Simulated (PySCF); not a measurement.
Bonds: Ga1-N2, Ga1-C9, Ga1-C13, Ga1-C17, N2-C3. N2 carries H4, H5; C3 carries H6, H7, H8; C9 carries H10, H11, H12; C13 carries H14, H15, H16; C17 carries H18, H19, H20.

Geometry: PBE0-D3(BJ)/def2-SVP; GIAO absolute shieldings from PySCF 2.14, gas phase, non-relativistic, averaged over equivalent atoms.

At B3LYP/pcSseg-1 (pcSseg-2 on Ga) (218 basis functions, 33 s wall time on 1 thread of an Arm Neoverse V1, shared host):
```
                              atoms  σ (ppm)
                                Ga1   1294.7
                                 N2    214.4
                                 C3    150.3
                         C9/C13/C17    188.4
                           H6/H7/H8    28.88
                              H4/H5    30.19
H10/H11/H12/H14/H15/H16/H18/H19/H20    31.89
```

Problem. What do these become at PBE/pcSseg-1 (pcSseg-2 on Ga)?

Solution. 
```csv
atoms,σ at PBE/pcSseg-1 (pcSseg-2 on Ga),change
Ga1,1247.2,-47.5
N2,212.7,-1.7
C3,151.0,+0.7
C9/C13/C17,189.0,+0.6
H6/H7/H8,28.70,-0.18
H4/H5,30.02,-0.17
H10/H11/H12/H14/H15/H16/H18/H19/H20,31.68,-0.21
```

The largest change is at Ga1 (Ga bonded to 3 C, N). Cost: 218 basis functions, 49 s wall time on 1 thread of an Arm Neoverse V1, shared host.

Relativistic effects, spin–orbit coupling among them, are left out; they matter for Ga and for the light atoms bonded to it.
